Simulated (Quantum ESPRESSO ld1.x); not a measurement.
Neutral americium, 95 electrons, occupied as [Rn] 5f7 7s2. All-electron calculation, Dirac Kohn-Sham, LDA (Slater exchange, VWN5 correlation), spin-unpolarised, spherical densities, point nucleus; open shells fill j = l - 1/2 first. Program: ld1.x of Quantum ESPRESSO 7.5.

Radial electron density D(r) = 4 pi r^2 rho(r):

| r (bohr) | D(r) (e/bohr) |
|---|---|
| 0.0006199 | 15.02 |
| 0.0008537 | 22.76 |
| 0.001176 | 33.93 |
| 0.001632 | 49.86 |
| 0.002248 | 70.26 |
| 0.003095 | 94.73 |
| 0.004263 | 120.3 |
| 0.00587 | 141.2 |
| 0.008084 | 150.2 |
| 0.01122 | 143.8 |
| 0.01545 | 132.2 |
| 0.02128 | 136.8 |
| 0.02931 | 165.6 |
| 0.04036 | 185.4 |
| 0.05558 | 164.5 |
| 0.07655 | 152.0 |
| 0.1063 | 179.9 |
| 0.1463 | 152.2 |
| 0.2015 | 114.0 |
| 0.2775 | 132.6 |
| 0.3822 | 88.53 |
| 0.5263 | 46.89 |
| 0.7306 | 39.04 |
| 1.006 | 22.98 |
| 1.386 | 13.01 |
| 1.908 | 6.273 |
| 2.628 | 2.191 |
| 3.619 | 0.9094 |
| 5.023 | 0.3748 |
| 6.918 | 0.08205 |
| 9.527 | 0.006643 |
| 13.12 | 0.0001538 |

D(r) has 4 maxima, at r = 0.00828, 0.0400, 0.112, 0.278 bohr, and minima at 0.0173, 0.0707, 0.198 bohr, inside which lie 2.09, 10.85, 30.18 electrons.

The run behind this needed 1.5 s of wall time on one thread of Intel Xeon at 2.6 GHz. The host was shared with other jobs, which can slow a run.
